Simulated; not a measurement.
Ideal-gas functions of FGeH₅OSi, SMILES `F[SiH2][O][GeH3]` at 298.15 K and 1 bar, from a frequency run at PBE0-D4/def2-TZVP.

Molar mass 140.73 g/mol, point group C1 (symmetry number 1), electronic degeneracy 1, moments of inertia 46.602, 350.859, 378.252 u Å². Harmonic wavenumbers (cm⁻¹, unscaled): 40, 46, 102, 328, 514, 634, 646, 714, 751, 850, 868, 871, 875, 947, 977, 1073, 2161, 2181, 2189, 2233, 2267.

Use S(trans) = R[1.5 ln M + 2.5 ln T − 1.1517]; rotational temperatures θ = 24.2544 K / I; S(rot) = R[ln(√π/σ · √(T³/θAθBθC)) + 1.5]; for each mode x = 1.438777 ν̃/T, S = R[x/(eˣ − 1) − ln(1 − e⁻ˣ)] and H = RT x/(eˣ − 1); 1 cm⁻¹ = 0.0119627 kJ/mol; R = 8.31446 J/(mol·K).

Problem. By hand: the entropy, in J/(mol·K).

Solution. Translation 170.6. Rotation: θ = 0.5205, 0.0691, 0.0641 K, giving 113.5. Vibration, mode by mode: 22.00, 20.85, 14.29, 5.31, 2.61, 1.65, 1.58, 1.21, 1.05, 0.71, 0.66, 0.66, 0.65, 0.48, 0.43, 0.29, 0.00, 0.00, 0.00, 0.00, 0.00, in all 74.5. Electronic 0.0. Sum 358.6 J/(mol·K).

Problem. By hand: H − E and G − E in kJ/mol, counted from the electronic energy.

Solution. Zero-point energy ½ × 21267 × 0.0119627 = 127.2; thermal vibration 10.2; translation, rotation and pV give 4 RT = 9.9. H − E = 147.3 kJ/mol, and G − E = 147.3 − 298.15 × 358.6/1000 = 40.4 kJ/mol.

Vibration gives 21 % of the entropy, 57.1 J/(mol·K) of it from the modes under 150 cm⁻¹: soft modes count most, and the harmonic formula is weakest for them. The sum counts one conformer and one mirror image; others add a mixing term.

Wall-clock times of runs on this molecule (9 atoms): PBE0-D4/def2-TZVP relaxation, 25 s; PBE0-D4/def2-TZVP vibrational analysis, 99 s. They ran on 4 threads of Arm Neoverse V2. The hosts were shared, so the times are rough. The program was a development build.
